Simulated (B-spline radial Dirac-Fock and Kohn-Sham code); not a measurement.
Two-hole binding energies of Pa⁴⁺

System: protactinium as Pa⁴⁺, configuration 1s2 2s2 2p6 3s2 3p6 3d10 4s2 4p6 4d10 4f14 5s2 5p6 5d10 5f1 6s2 6p6.

Method: multi-electron Dirac-Fock with separately optimised hole states, Breit and Lamb-shift corrections added in first order. Computed with a B-spline atomic structure program. U is the two-hole binding energy less the two single-hole energies, the effective repulsion of the holes after relaxation. Each two-hole energy is an average over J within one jj subconfiguration.

| holes | E(a) (eV) | E(b) (eV) | E(ab) (eV) | U (eV) |
| --- | --- | --- | --- | --- |
| 1s⁻¹ 2p3/2⁻¹ | 112639.2 | 16776.5 | 129860.3 | 444.6 |
| 2s⁻² | 21160.2 | 21160.2 | 42637.0 | 316.7 |
| 2s⁻¹ 2p1/2⁻¹ | 21160.2 | 20359.1 | 41825.8 | 306.5 |
| 2p1/2⁻² | 20359.1 | 20359.1 | 41137.5 | 419.4 |
| 2p3/2⁻¹ 3s⁻¹ | 16776.5 | 5418.5 | 22322.7 | 127.6 |
| 2p3/2⁻¹ 3d3/2⁻¹ | 16776.5 | 3656.7 | 20573.7 | 140.5 |
| 2p3/2⁻¹ 3d5/2⁻¹ | 16776.5 | 3489.6 | 20395.7 | 129.6 |
| 3d3/2⁻² | 3656.7 | 3656.7 | 7418.1 | 104.7 |
| 4d3/2⁻¹ 4d5/2⁻¹ | 797.8 | 757.8 | ? | ? |
| 4d5/2⁻² | 757.8 | 757.8 | 1555.6 | 40.0 |
| 4f5/2⁻² | 413.7 | 413.7 | 868.6 | 41.2 |
| 4f7/2⁻² | 403.7 | 403.7 | 848.6 | 41.1 |
| 5d3/2⁻² | 145.2 | 145.2 | 310.7 | 20.3 |
| 5d5/2⁻² | 137.7 | 137.7 | 295.4 | 20.0 |

Task: Give the missing two-hole energy and U.

Result: E(ab) = 1596.5 eV and U = 40.9 eV.
